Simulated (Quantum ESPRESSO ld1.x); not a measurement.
Results of a calculation; reference values are marked as such.
Task: The aim is the thorium ion Th+ in [Rn] 6d1 7s2. What will ld1.x (Quantum ESPRESSO 7.5) do with this input?

```
 &input
    zed=90.0,
    iswitch=1,
    rel=2,
    dft='PZ',
    config='[Rn] 6d1 7s2',
    verbosity='high',
    cau_fact=84.68,
    prefix='ld1',
    max_out_wfc=37,
    file_charge='ld1.rho',
 /
```

Result: Crashed. The program stops in dirsol with "no classical turning point found": with c below Z the Dirac equation of a point nucleus has no 1s solution.

Output (excerpt):

```
     Program LD1 v.7.5 starts

 %%%%%%%%%%%%%%%%%%%%%%%%%%%%%%%%%%%%%%%%%%%%%%%%%%%%%%%%%%%%%%%%%%%%%%%%%%%%%%
     Error in routine dirsol (1):
     no classical turning point found
 %%%%%%%%%%%%%%%%%%%%%%%%%%%%%%%%%%%%%%%%%%%%%%%%%%%%%%%%%%%%%%%%%%%%%%%%%%%%%%

     stopping ...
```

Run on one thread of a shared host, so times are rough (Intel(R) Xeon(R) Processor @ 2.60GHz): 0.18 s of CPU time, 1.3 s wall, peak memory 29 MiB.
